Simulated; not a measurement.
Consider the formal exchange of groups at a Zn–C bond: `[F][Zn][CH2]BCl` + `OCF` → `F[CH2][Zn][F]` + `OCBCl`.

Calculated with an electronic-structure code (gas phase, PBE0-D4/def2-TZVP geometries, no zero-point term in ΔE). CCSD(T)/CBS is the MP2 limit (def2-TZVPP, def2-QZVPP) plus CCSD(T) − MP2 in def2-TZVPP, frozen cores. Functionals use def2-TZVPP. Scalar relativity is left out up to krypton. Each species was taken in one conformer, which may not be the lowest.

`[F][Zn][CH2]BCl`:

Cartesian coordinates in Å:
```
F 1.579 -1.129 -2.632
Zn 1.005 -0.476 -1.113
C 0.439 0.255 0.591
B -1.066 0.336 0.409
Cl -2.107 -1.023 0.835
H 0.808 -0.459 1.331
H 0.954 1.216 0.657
H -1.614 1.279 -0.078
```

`OCF`:

```xyz
6

O    -0.148    1.067    0.105
C     0.077   -0.241   -0.236
F    -0.969   -1.047    0.170
H    -0.071    1.163    1.059
H     0.980   -0.654    0.226
H     0.131   -0.288   -1.325
```

`F[CH2][Zn][F]`:

Cartesian coordinates in Å:
```
F 0.261 1.572 -0.701
C 0.615 0.306 -0.248
Zn -0.952 -0.616 0.442
F -2.363 -1.445 1.063
H 1.061 -0.241 -1.083
H 1.378 0.423 0.526
```

`OCBCl`:

```xyz
8

O     0.787   -1.027    0.909
C     0.647   -0.120   -0.154
B    -0.721    0.572   -0.381
Cl   -2.064    0.228    0.686
H    -0.052   -1.075    1.377
H     0.912   -0.612   -1.106
H     1.393    0.689   -0.062
H    -0.901    1.346   -1.268
```

**Question.** Is it downhill or uphill in electronic energy at CCSD(T)/CBS, and by how much? (Best estimate.)

**Answer.** The program gave: Uphill: ΔE = +1.18 eV.

**Question.** What do these levels give: PBE-D4, PBE0-D4, HF/def2-TZVPP, CCSD(T)/def2-TZVPP, MP2/def2-QZVPP, MP2/CBS(def2)? (Best estimate.)

**Answer.** The program gave: PBE-D4 1.08, PBE0-D4 1.16, HF/def2-TZVPP 1.24, CCSD(T)/def2-TZVPP 1.24, MP2/def2-QZVPP 1.27, MP2/CBS(def2) 1.25 eV.

Largest T1 diagnostic among the species: 0.016.

From PBE to PBE0 (25 % exact exchange), in def2-TZVPP and without D4, ΔE moves by +0.08 eV.

Wall times of runs on species here (6 to 8 atoms): PBE-D4/def2-TZVPP single point (4 runs), 0.85 to 2.8 s each on 2 to 4 threads; PBE0-D4/def2-TZVPP single point (4 runs), 0.9 to 4 s each on 2 to 4 threads; MP2/def2-QZVPP single point (2 runs), 4.3 to 17 s each on 2 threads; PBE0-D4/def2-TZVP relaxation (4 runs), 6.5 to 38 s each on 2 to 4 threads; CCSD(T)/def2-TZVPP single point (2 runs), 7.5 to 58 s each on 2 threads; PBE0-D4/def2-TZVP vibrational analysis (3 runs), 24 to 99 s each on 2 threads. The processor was Arm Neoverse V1 (where recorded). Some hosts were shared with other jobs. The program was a development build.
